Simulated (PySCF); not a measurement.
Species: `O=C(N)[C@H]1C=C(CO1)Cl`. The columns A, B, C and D hold Mulliken, IAO, Hirshfeld and ESP-fitted charges (e) of one PBE0/pcSseg-1 density (PySCF), in a shuffled order. Coordinates in Å (GFN2-xTB); the density's dipole moment is (-0.62, -2.57, 1.41) D.

```csv
atom,x,y,z,A,B,C,D
N1,1.718,-1.087,-0.996,-0.381,-0.172,-0.502,-0.768
C2,1.480,0.228,-0.878,+0.403,+0.164,+0.432,+0.584
O3,1.890,1.077,-1.633,-0.427,-0.304,-0.507,-0.547
C4,0.595,0.580,0.342,+0.087,+0.040,+0.034,+0.143
C5,-0.663,1.258,-0.103,-0.009,-0.061,-0.178,-0.121
C6,-1.697,0.520,0.273,-0.247,+0.004,-0.046,-0.090
Cl7,-3.358,0.803,0.010,-0.062,-0.011,+0.004,-0.054
C8,-1.234,-0.698,1.022,+0.229,-0.002,-0.059,+0.184
O9,0.177,-0.576,1.065,-0.546,-0.133,-0.407,-0.422
H10,2.311,-1.426,-1.734,+0.198,+0.145,+0.287,+0.383
H11,1.385,-1.709,-0.278,+0.217,+0.121,+0.289,+0.353
H12,1.197,1.222,1.000,+0.165,+0.051,+0.164,+0.081
H13,-0.652,2.171,-0.662,+0.105,+0.068,+0.188,+0.147
H14,-1.523,-1.624,0.506,+0.130,+0.043,+0.146,+0.060
H15,-1.630,-0.731,2.045,+0.139,+0.046,+0.154,+0.067
```

Which column most likely holds the ESP-fitted charges?

D. Σ q r misses the density's dipole by 0.11 D (D), 0.53 D (A), 0.77 D (B), 0.90 D (C). Charges fitted to the outside potential are the only set here that is tied to the molecule's multipoles.

And the Hirshfeld charges?

B. The mean sizes are 0.091 e (B), 0.223 e (A), 0.227 e (C), 0.267 e (D), and Hirshfeld charges are commonly the smallest of these schemes.

As computed, A = Mulliken, B = Hirshfeld, C = IAO, D = ESP-fitted. Hydrogens on carbon: Mulliken +0.11 to +0.16, Hirshfeld +0.04 to +0.07, IAO +0.15 to +0.19, ESP-fitted +0.06 to +0.15 e.

The Hirshfeld scheme weights the molecular density at each point by an atom's share of the summed free-atom densities. The IAO scheme counts the electrons in orthogonalised intrinsic atomic orbitals, a minimal basis polarised so that it spans the occupied orbitals exactly.

Geometry: GFN2-xTB, one conformer, isolated molecule.

Conformer computed: `[NH2:1][C:2](=[O:3])[C@H:4]1[CH:5]=[C:6]([Cl:7])[CH2:8][O:9]1`: N1–C2–C4–C5 -120°, H–N1–C2–O3 3°, H–N1–C2–O3 176°.

Run time: the PBE0/pcSseg-1 NMR shielding run behind this (15 atoms in its input) took 93 s of wall time on one thread of Intel Xeon at 2.5 GHz, with a peak memory of 0.84 GiB. The host was shared with other jobs.
